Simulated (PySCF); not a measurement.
31P chemical shifts

Computed data (PySCF): coordinates at the GFN2-xTB level, GIAO PBE0/pcSseg-1 shieldings. Isolated molecule, one conformer, one averaged value for each set of equivalent atoms, non-relativistic.

Shieldings were converted by a linear fit to measured shifts: 31P (scatter 18.1 ppm rms vs H3PO4, solution or neat liquid). A few per cent of atoms miss by over 2 rms, more outside the fitted compound classes.

**Question.** Give the 31P shifts of `C=Cc1cpc(C)cp1`, `C=Cc1pccpc1C`, `[H]/P=P/Cc1ccccc1`, `c1cpc(C2CC2)cp1`.

**Answer.** 
```csv
compound,environment,δ (ppm)
[CH2:1]=[CH:2][c:3]1[cH:4][p:5][c:6]([CH3:7])[cH:8][p:9]1,"P9: phosphorus bonded to 2 C, in a 6-membered ring",226.5
[CH2:1]=[CH:2][c:3]1[cH:4][p:5][c:6]([CH3:7])[cH:8][p:9]1,"P5: phosphorus bonded to 2 C, in a 6-membered ring",214.0
[CH2:1]=[CH:2][c:3]1[p:4][cH:5][cH:6][p:7][c:8]1[CH3:9],"P7: phosphorus bonded to 2 C, in a 6-membered ring",223.4
[CH2:1]=[CH:2][c:3]1[p:4][cH:5][cH:6][p:7][c:8]1[CH3:9],"P4: phosphorus bonded to 2 C, in a 6-membered ring",215.3
[H]/[P:1]=[P:2]/[CH2:3][c:4]1[cH:5][cH:6][cH:7][cH:8][cH:9]1,"P2: phosphorus bonded to C, P",618.5
[H]/[P:1]=[P:2]/[CH2:3][c:4]1[cH:5][cH:6][cH:7][cH:8][cH:9]1,"P1: phosphorus bonded to P, H",441.3
[cH:1]1[cH:2][p:3][c:4]([CH:5]2[CH2:6][CH2:7]2)[cH:8][p:9]1,"P9: phosphorus bonded to 2 C, in a 6-membered ring",211.5
[cH:1]1[cH:2][p:3][c:4]([CH:5]2[CH2:6][CH2:7]2)[cH:8][p:9]1,"P3: phosphorus bonded to 2 C, in a 6-membered ring",197.4
```

**Question.** Order these by 31P shift, lowest first.
A. FC(F)(F)/C=P\N1CCCC1
B. C=C/C(=P/C(F)(F)F)N(C)C
C. CP(C)C(C)(C)C
D. C=CC1=C[P@]1(=N)C(C)C

**Answer.** D (-67.7 ppm, phosphorus bonded to 3 C, N, in a 3-membered ring), C (-31.3 ppm, phosphorus bonded to 3 C), B (68.8 ppm, phosphorus bonded to 2 C), A (231.9 ppm, phosphorus bonded to C, N).

Timing: 8 timed runs behind this (PBE0/pcSseg-1 NMR shielding; inputs of 17 to 22 atoms) took 39 s to 2.2 min of wall time each (median 67 s), on one thread of Arm Neoverse N1 or Arm Neoverse V1 (where recorded). Some hosts were shared with other jobs.
